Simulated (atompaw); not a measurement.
# holmium (Ho): PAW (atompaw) pseudisation with LDA (PW92), scalar-relativistic reference atom.

| Property | Result |
| --- | --- |
| Element | holmium |
| Generator | atompaw 4.2.0.5 |
| Type | PAW |
| Functional | LDA (PW92) |
| Relativity | scalar-relativistic |
| Frozen core | [Kr] 4d10 |
| Valence charge | 21 |
| Reference configuration | 4f10.5 5s2 5p6 5d0.5 6s2 6p0 |
| Partial waves | 5s (bound): rc 1.70 bohr; 6s (bound): rc 3.00 bohr; 5p (bound): rc 2.25 bohr; 6p (bound, empty): rc 3.00 bohr; 5d (bound): rc 3.00 bohr; 5d channel at 0.35 Ry: rc 3.00 bohr; 4f (bound): rc 0.90 bohr; 4f channel at 4.9 Ry: rc 0.90 bohr |
| Local potential | bessel scheme, radius 1.95 bohr |
| Core correction | smooth core density matched at 2.30 bohr |
| Augmentation charge | sinc compensation charge, radius 2.85 bohr; PAW radius 3.00 bohr; waves and projectors: custom rrkj gramschmidtortho |

What the tests gave:

```json
{"Cutoffs needed": "260 Ry and over 300 Ry (the cutoffs (Ry, on a coarse ladder) from which the occupation-weighted sum of valence levels, in a spherical-Bessel basis at the reference potential, stays within 10 and 1 mRy of its value at 400 Ry)", "Ghost test": "no extra level below or beside the all-electron valence levels (s, p, d, f tested) (spherical-Bessel basis up to 400 Ry, 20 bohr box)", "Lowest eigenvalue of the overlap operator": "0.36 (s channel)", "Overlap eigenvalues printed by atompaw (projector basis)": "0.217, 0.241, 0.632, 1.54, 4.74, 10.6, 24.3, 280", "Share of each valence orbital outside the PAW sphere": "5s 0 %, 6s 72 %, 5p 1 %, 6p 93 %, 5d 42 %, 4f 0 %"}
```

Generation and tests took about 28 s on one core of a shared server CPU.
